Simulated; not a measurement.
`C=C[SiH](C)O` and `C=C[SiH](O)O` differ in one atom or group.

PBE0-D4/def2-TZVP geometries, multiplicity 1. Each molecule was computed in one conformer, which needn't be the lowest.

```
                                                                                  property  `C=C[SiH](C)O`
                                                         LUMO energy (PBE/def2-TZVPP) / eV           -1.38
                                        size of the dipole moment (ωB97M-V/def2-TZVPP) / D            1.85
                                                       LUMO energy (B3LYP/def2-TZVPP) / eV           -0.61
                                          size of the dipole moment (B3LYP/def2-TZVPP) / D            1.82
ideal-gas entropy at 298 K and 1 bar (rigid rotor, harmonic PBE0-D4/def2-TZVP) / J/(mol·K)             353
                                                      HOMO–LUMO gap (PBE0/def2-TZVPP) / eV            7.44
```

Task: Give the same properties after the change, and the shifts. (Best estimate.)

Result: The calculation gave: 
```json
{"property": "LUMO energy (PBE/def2-TZVPP) / eV", "`C=C[SiH](O)O`": "-1.56", "shift": "-0.18"}
{"property": "size of the dipole moment (ωB97M-V/def2-TZVPP) / D", "`C=C[SiH](O)O`": "0.98", "shift": "-0.87"}
{"property": "LUMO energy (B3LYP/def2-TZVPP) / eV", "`C=C[SiH](O)O`": "-0.79", "shift": "-0.18"}
{"property": "size of the dipole moment (B3LYP/def2-TZVPP) / D", "`C=C[SiH](O)O`": "0.95", "shift": "-0.87"}
{"property": "ideal-gas entropy at 298 K and 1 bar (rigid rotor, harmonic PBE0-D4/def2-TZVP) / J/(mol·K)", "`C=C[SiH](O)O`": "341", "shift": "-12"}
{"property": "HOMO–LUMO gap (PBE0/def2-TZVPP) / eV", "`C=C[SiH](O)O`": "7.47", "shift": "0.03"}
```

The zero-point energy changes by -57.4 kJ/mol with -6 modes. Dipoles are sizes alone; their direction can turn.

B3LYP here is the variant with VWN-RPA as its local correlation; programs differ in this.

Positive LUMOs are unbound, so they and the gaps depend on the basis.

Wall-clock times of runs on species here (11 to 13 atoms): PBE0-D4/def2-TZVPP single point (2 runs), 2.5 to 5.5 s each; B97M-V/def2-TZVPP single point (2 runs), 7.5 to 16 s each; wB97M-V/def2-TZVPP single point (2 runs), 9.5 to 21 s each; PBE0-D4/def2-TZVP relaxation (2 runs), 29 to 52 s each; PBE0-D4/def2-TZVP vibrational analysis (2 runs), 2.1 to 5.1 min each. They ran on 4 threads of Arm Neoverse V2 (where recorded). Some hosts were shared, and the program was a development build.
